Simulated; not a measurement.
Am+, 94 electrons, occupied as [Rn] 5f7 6f1 (not the ground configuration). Calculated with a radial shooting solver on a logarithmic mesh with Libxc functionals: scalar-relativistic Kohn-Sham, LDA (Slater exchange, Perdew-Wang correlation), spin-unpolarised, spherical densities, point nucleus.

Normalised radial functions P(r) = r R(r), r in bohr:

| r | 6f |
|---|---|
| 0.0006282 | 0.0000 |
| 0.0008862 | 0.0000 |
| 0.00125 | 0.0000 |
| 0.001763 | 0.0000 |
| 0.002487 | 0.0000 |
| 0.003508 | 0.0000 |
| 0.004949 | 0.0000 |
| 0.007037 | 0.0000 |
| 0.009926 | 0.0000 |
| 0.014 | 0.0000 |
| 0.01975 | 0.0001 |
| 0.02786 | 0.0005 |
| 0.0393 | 0.0014 |
| 0.05543 | 0.0039 |
| 0.07882 | 0.0097 |
| 0.1112 | 0.0201 |
| 0.1568 | 0.0337 |
| 0.2212 | 0.0413 |
| 0.3121 | 0.0282 |
| 0.4402 | -0.0105 |
| 0.6209 | -0.0563 |
| 0.8829 | -0.0782 |
| 1.245 | -0.0618 |
| 1.757 | -0.0168 |
| 2.478 | 0.0501 |
| 3.495 | 0.1417 |
| 4.93 | 0.2594 |
| 6.955 | 0.3657 |
| 9.889 | 0.3387 |
| 13.95 | 0.1633 |
| 19.68 | 0.0321 |
| 27.76 | 0.0021 |

6f: eigenvalue -2.487 eV, 2 radial nodes at r = 0.407, 1.94 bohr, <r> = 8.74 bohr, 90 % of the charge inside 12.6 bohr.

Run time: the calculation behind this took 0.17 s of wall time on one thread (processor not recorded).
